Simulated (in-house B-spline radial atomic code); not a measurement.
**Response and correlation of Ds74+**

Closed shell [Ar] 3d10 4s2 4p6. Computed with a B-spline radial code for spherical atoms: Dirac-Hartree-Fock, relativistic RPA (time-dependent Dirac-Hartree-Fock) for the response and second-order many-body perturbation theory for correlation, no-pair Dirac-Coulomb Hamiltonian, finite nucleus.

Command:
```bash
python run_mb.py task.json out
```
Settings (nuclear radius in fm, box in bohr, cutoff in hartree):
```
basis_form          2
Z                   110
core_configuration  [Ar] 3d10 4s2 4p6
rms_radius          6.05221
mass_number         282
speed_of_light      137.036
box_radius          1.423
lmax                7
intervals           54
virtual_cutoff      302500.0
```

Cost of the run: 5.4 s on 1 thread of Intel(R) Xeon(R) 6975P-C (shared host).

```json
{"multipole (bohr³, bohr⁵, bohr⁷)": "dipole", "uncoupled": "0.0067559", "coupled RPA": "?"}
{"multipole (bohr³, bohr⁵, bohr⁷)": "quadrupole", "uncoupled": "0.00021045", "coupled RPA": "0.00021675"}
{"multipole (bohr³, bohr⁵, bohr⁷)": "octupole", "uncoupled": "2.2264e-05", "coupled RPA": "2.553e-05"}
```

What is the coupled dipole polarisability?

0.006353 atomic units, -6 % against the uncoupled value.

Which subshells carry the dipole polarisability?

4p3/2 84.4 %, 4p1/2 12.5 %, 3d5/2 1.4 %.

What does the dipole shielding factor come to?

The dipole shielding factor is 0.329, against the exact N/Z = 36/110 = 0.327 of the non-relativistic theorem.

Dipole polarisability at imaginary frequency:

```
u (Eh)  α(iu) (bohr³)
     0       0.006353
  32.5       0.002319
  97.4      0.0007425
   195      0.0003331
   325      0.0001683
   650      5.632e-05
  1300       1.65e-05
  3250      2.936e-06
```

What dispersion coefficients follow for two such ions (the dispersion part alone)?

C6 = (3/π)∫α(iu)²du = 0.0007511 hartree·bohr⁶ and C8 = 0.0001819 hartree·bohr⁸.

Lowest J = 1 odd-parity excitations:

```csv
energy (eV),oscillator strength,leading channel,weight
297.33,0.0421,4p3/2 → d3/2,0.989
487.57,1.38,4p3/2 → d5/2,0.986
1169.2,1.83,4p1/2 → d3/2,0.999
1871.7,0.966,4p3/2 → s1/2,1.0
2511,0.108,4p3/2 → d3/2,0.996
2584.8,1.02,4p3/2 → d5/2,0.996
2716.7,0.116,4p1/2 → s1/2,0.998
3057.2,0.251,4s1/2 → p1/2,0.997
```

Second-order correlation energy by the highest angular momentum of the excited pair (hartree): s -0.05487, p -0.3152, d -0.8125, f -0.8447, g -0.2635, h -0.109, i -0.04863, k -0.02428.

What is the second-order correlation energy at the partial-wave limit?

The listed waves sum to -2.4727 hartree; extrapolating the increments as (l + 1/2)⁻⁴ gives -2.5223 hartree, -1.91 eV per electron.
